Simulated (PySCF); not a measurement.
The electron affinity along the 6p block

Calculated with PySCF 2.14 from differences of total energies of unrestricted determinants, without spin-orbit coupling. Values in eV. The last column holds reference values (measured affinities from photodetachment; the arrow runs from anion to atom). Unmarked ones compare directly (S terms, centres of terms, or small fine structure); those marked * lie between the lowest fine-structure levels and include a spin-orbit shift.

```
                                                          element                                   configurations  MP2 (valence and next inner shell)  CCSD (valence and next inner shell)    PBE   PBE0  r2SCAN  MP2 (valence)  reference
Tl (def2-TZVPPD with the def2 core potential (60 electrons), ECP)  [Xe] 4f14 5d10 6s2 6p2 → [Xe] 4f14 5d10 6s2 6p1                               0.158                                0.143  0.296  0.279   0.350          0.117    0.320 *
Pb (def2-TZVPPD with the def2 core potential (60 electrons), ECP)  [Xe] 4f14 5d10 6s2 6p3 → [Xe] 4f14 5d10 6s2 6p2                               1.224                                1.156  1.210  1.224   1.346          1.137    0.357 *
Bi (def2-TZVPPD with the def2 core potential (60 electrons), ECP)  [Xe] 4f14 5d10 6s2 6p4 → [Xe] 4f14 5d10 6s2 6p3                               0.358                                0.425  0.733  0.675   0.673          0.309    0.942 *
Po (def2-TZVPPD with the def2 core potential (60 electrons), ECP)  [Xe] 4f14 5d10 6s2 6p5 → [Xe] 4f14 5d10 6s2 6p4                               1.741                                1.683  1.959  1.896   1.874          1.648        n/a
At (def2-TZVPPD with the def2 core potential (60 electrons), ECP)                    [Rn] → [Xe] 4f14 5d10 6s2 6p5                               3.055                                2.884  3.076  3.056   3.063          2.932    2.416 *
```

The highest occupied level of the anion is positive for Tl⁻ at PBE, PBE0, r2SCAN; Pb⁻ at PBE, PBE0, r2SCAN; Bi⁻ at PBE, PBE0, r2SCAN; Po⁻ at PBE, r2SCAN, so there the basis helps to hold the electron.

For Tl, Pb, Bi, Po a determinant mixes LS terms or the coupling is close to jj, so these rows are model values.

"Valence" correlates the outer s and p shells and, in groups 3 to 12 and the f block, the outer d or f shell, open or full, or the next shell where the ion has no valence electron left; the wider scheme adds the next inner shell.
